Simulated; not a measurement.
`NC#C[SiH3]` + `CC[TeH]` → `CC[Te][SiH3]` + `C#CN` at 298.15 K and 1 bar (ligand exchange at the Si–C bond).

Computed with an electronic-structure code on PBE0-D4/def2-TZVP structures; ΔE is electronic, products minus reactants. CBS: MP2 limit from def2 TZ/QZ plus the TZ coupled-cluster correction, frozen cores. This one scheme is used for every species. Elements past krypton have def2 core potentials. For Te outer-core shells are correlated without core-valence functions, which leaves a few kJ/mol of doubt a bond. One conformer a species, not always the lowest.

| species | CCSD(T)/CBS energy (Eh) | H − E (kJ/mol) | S (J/(mol·K)) |
| --- | --- | --- | --- |
| `NC#C[SiH3]` | -422.82576 | 179.0 | 332.6 |
| `CC[TeH]` | -347.43450 | 204.8 | 311.9 |
| `CC[Te][SiH3]` | -637.73763 | 259.9 | 375.7 |
| `C#CN` | -132.52893 | 129.7 | 253.5 |

H − E and S are ideal-gas, rigid-rotor, harmonic terms from PBE0-D4/def2-TZVP, for one conformer and one mirror image of each species. 1 Eh = 2625.50 kJ/mol, R = 8.31446 J/(mol·K).

By hand: ΔE, ΔH, ΔS and ΔG.

ΔE = (-637.73763) + (-132.52893) − (-422.82576) − (-347.43450) = -0.00630 Eh = -16.5 kJ/mol. Δ(H − E) = 259.9 + 129.7 − 179.0 − 204.8 = 5.8, so ΔH = -10.7 kJ/mol. ΔS = 375.7 + 253.5 − 332.6 − 311.9 = -15.3 J/(mol·K). ΔG = -10.7 − 298.15 × (-15.3)/1000 = -6.1 kJ/mol.

By hand: the equilibrium constant, and the temperature at which ΔG would vanish if ΔH and ΔS stayed fixed.

log₁₀ K = −ΔG/(RT ln 10) = 1.1. ΔG = 0 at ΔH/ΔS = 699 K, though so small a ΔS makes that figure unsure.

TΔS isn't small against ΔH here. A doubt of 5 kJ/mol in ΔE shifts log₁₀ K by 0.9 here. Other conformers and mirror images would add mixing entropy, several J/(mol·K) or more a flexible species. Modes under 60 cm⁻¹, often nearly free rotors, make the harmonic entropy too high. These are equilibria of isolated gas molecules and say nothing of rates. Largest T1 diagnostic: 0.013 (customary marks: 0.02 for closed shells, 0.045 for open ones).

Wall times of runs on species here (6 to 12 atoms): PBE0-D4/def2-TZVP relaxation (4 runs), 4.1 to 41 s each; PBE0-D4/def2-TZVP vibrational analysis (4 runs), 15 s to 5.2 min each. They ran on 2 to 4 threads of Arm Neoverse V1 (where recorded). Some hosts were shared with other jobs. The program was a development build.
